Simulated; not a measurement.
Results of a calculation; reference values are marked as such.
Og I, 118 electrons, occupied as [Rn] 5f14 6d10 7s2 7p6 (a chosen configuration; the ground configuration is not known).

Level of theory: scalar-relativistic Kohn-Sham, LDA (Slater exchange, Perdew-Wang correlation), spin-polarised, spherical densities, point nucleus (a radial shooting solver on a logarithmic mesh with Libxc functionals).

Energy parts (hartree):
| part | energy |
|---|---|
| total | -54465.2360 |
| kinetic | 79085.0635 |
| electron-nucleus | -151663.4627 |
| Hartree | 18847.7287 |
| exchange-correlation | -734.5656 |

Orbitals (lengths in bohr, moments of r in powers of bohr):
orbital	occ.	eigenvalue (hartree)	<r^4>	<r^2>
1s	2	-8301.061	4.160e-08	0.0001119
2s	2	-1741.199	4.855e-06	0.001622
2p	6	-1231.617	7.060e-06	0.001859
3s	2	-472.5535	0.0001776	0.01077
3p	6	-338.1139	0.0003038	0.01391
3d	10	-269.5973	0.0002507	0.01203
4s	2	-139.1754	0.003309	0.04816
4p	6	-95.98137	0.006041	0.06475
4d	10	-70.00494	0.007390	0.07009
4f	14	-46.98337	0.006486	0.06247
5s	2	-38.61199	0.04577	0.1820
5p	6	-24.04245	0.09198	0.2565
5d	10	-14.36676	0.1521	0.3243
5f	14	-5.68031	0.2948	0.4310
6s	2	-8.33934	0.6815	0.7030
6p	6	-4.11592	1.756	1.116
6d	10	-1.32780	5.621	1.915
7s	2	-1.06120	17.80	3.498
7p	6	-0.26783	110.8	8.289

The highest occupied level is 7p at -7.288 eV. The density falls to 0.001 e/bohr^3 at r = 4.78 bohr. Summed over all electrons, <r^2> = 97.46 bohr^2, which gives a Langevin (diamagnetic) susceptibility term of -77.2 x 10^-6 cm^3/mol.

Time and hardware: the run behind this took 0.56 s on one thread (processor not recorded).
